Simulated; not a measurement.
Gas-phase electronic energies from the program, PBE0-D4/def2-TZVP geometries. CCSD(T)/CBS adds triple-zeta CCSD(T) − MP2 to the extrapolated MP2 energy (def2 sets, frozen cores). DFT in def2-TZVPP. Each species was taken in one conformer, which may not be the lowest. Close contacts that the SMILES don't draw, and that count in the energies: H···Al 1.90 Å in `[OH][Al]1[CH2][CH]1[SiH3]`.

Reaction (formal exchange of groups at the Si–C bond): `[OH][Al]1[CH2][CH]1[SiH3]` + `F[SiH](F)Cl` → `F[Si](F)([SiH3])Cl` + `[OH][Al]1[CH2][CH2]1`

CCSD(T)/CBS gives +0.36 eV.

(1) Another level gave +0.28 eV. Which?
A. MP2/def2-TZVPP
B. ωB97X-V/def2-TZVPP
C. SCS-MP2/def2-TZVPP
D. CCSD/def2-TZVPP

Largest T1 diagnostic among the species: 0.013.

Results:

(1) B. ωB97X-V 0.28, MP2/def2-TZVPP 0.47, CCSD/def2-TZVPP 0.32, SCS-MP2/def2-TZVPP 0.40 eV.

The D4 term adds +0.04 eV with B3LYP and +0.02 eV with PBE0; it sums over pairs of atoms, weighted by their polarisabilities, and B3LYP, whose exchange is more repulsive, gets the larger term. In def2-TZVPP, CCSD(T) changes the Hartree–Fock value by +0.18 eV (the triples alone add +0.03 eV) and MP2 changes it by +0.29 eV.

B3LYP here is the variant with VWN-RPA as its local correlation; programs differ in this.

CCSD(T)/CBS has its own doubt, a few kJ/mol and more with outer-core shells, so smaller differences from it don't rank the levels.

Wall times of runs on species here (5 to 12 atoms): PBE0-D4/def2-TZVPP single point (4 runs), 1.3 to 3.4 s each; PBE0-D4/def2-TZVP vibrational analysis (3 runs), 52 s to 1.8 min each. They ran on 2 to 4 threads of various AMD EPYC, Arm Neoverse and Intel Xeon processors (where recorded). Some hosts were shared with other jobs. The program was a development build.
